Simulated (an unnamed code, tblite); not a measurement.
Forces on W(CNMe)(CO)5 (C₇H₃NO₅W) at its r2SCAN-D4/def2-SVP geometry. Charge 0, multiplicity 1.

In the def2 sets W takes a core potential; there is no spin–orbit coupling. The xTB rows come from tblite.

GFN1-xTB (tblite), largest force 1.49 eV/Å:

```xyz
17
positions Å, forces eV/Å
W    -0.462   -0.584    0.929   -0.178   -0.224    0.357
C     0.363    0.459   -0.731    0.410    0.519   -0.826
N     0.819    1.037   -1.650   -0.557   -0.706    1.122
C     1.365    1.727   -2.747    0.241    0.305   -0.484
H     1.858    1.022   -3.433   -0.148    0.109    0.229
H     2.108    2.463   -2.402   -0.203   -0.212    0.000
H     0.571    2.258   -3.295    0.138   -0.166    0.198
C    -1.257   -1.591    2.532   -0.288   -0.365    0.580
O    -1.704   -2.157    3.433    0.578    0.732   -1.165
C     1.427   -1.265    1.428    0.555   -0.198    0.144
O     2.478   -1.644    1.705   -1.341    0.486   -0.358
C    -2.344    0.104    0.417   -0.552    0.203   -0.152
O    -3.392    0.487    0.132    1.341   -0.487    0.360
C    -0.745   -2.248   -0.268   -0.082   -0.487   -0.353
O    -0.903   -3.174   -0.933    0.203    1.186    0.847
C    -0.172    1.088    2.112    0.086    0.491    0.345
O    -0.011    2.018    2.771   -0.204   -1.187   -0.845
```

GFN2-xTB (tblite), largest force 1.27 eV/Å:

```
W -0.072 -0.090 0.144
C 0.373 0.472 -0.751
N -0.392 -0.497 0.790
C -0.028 -0.036 0.057
H -0.169 0.117 0.264
H -0.231 -0.242 0.007
H 0.151 -0.191 0.230
C -0.099 -0.126 0.199
O 0.491 0.621 -0.989
C 0.027 -0.012 0.011
O -1.037 0.370 -0.268
C -0.030 0.008 -0.003
O 1.029 -0.380 0.285
C -0.006 -0.028 -0.014
O 0.153 0.908 0.660
C 0.003 0.023 0.022
O -0.161 -0.918 -0.643
```

PBE-D4/def2-TZVP (unnamed code), largest force 0.63 eV/Å:

```
W 0.033 0.042 -0.066
C -0.069 -0.087 0.138
N -0.063 -0.079 0.126
C 0.077 0.097 -0.155
H -0.020 0.020 0.030
H -0.029 -0.030 -0.006
H 0.024 -0.022 0.025
C 0.234 0.296 -0.471
O -0.172 -0.218 0.347
C -0.581 0.203 -0.145
O 0.414 -0.149 0.109
C 0.572 -0.215 0.164
O -0.412 0.151 -0.113
C 0.083 0.504 0.373
O -0.062 -0.364 -0.263
C -0.092 -0.516 -0.354
O 0.064 0.367 0.259
```

Wall time with 17 atoms in the input: PBE-D4/def2-TZVP single point in the unnamed code, 15 s on 4 threads, on Arm Neoverse V2. Time covers all that its run computed. The hosts were shared with other jobs. The unnamed code was a development build.
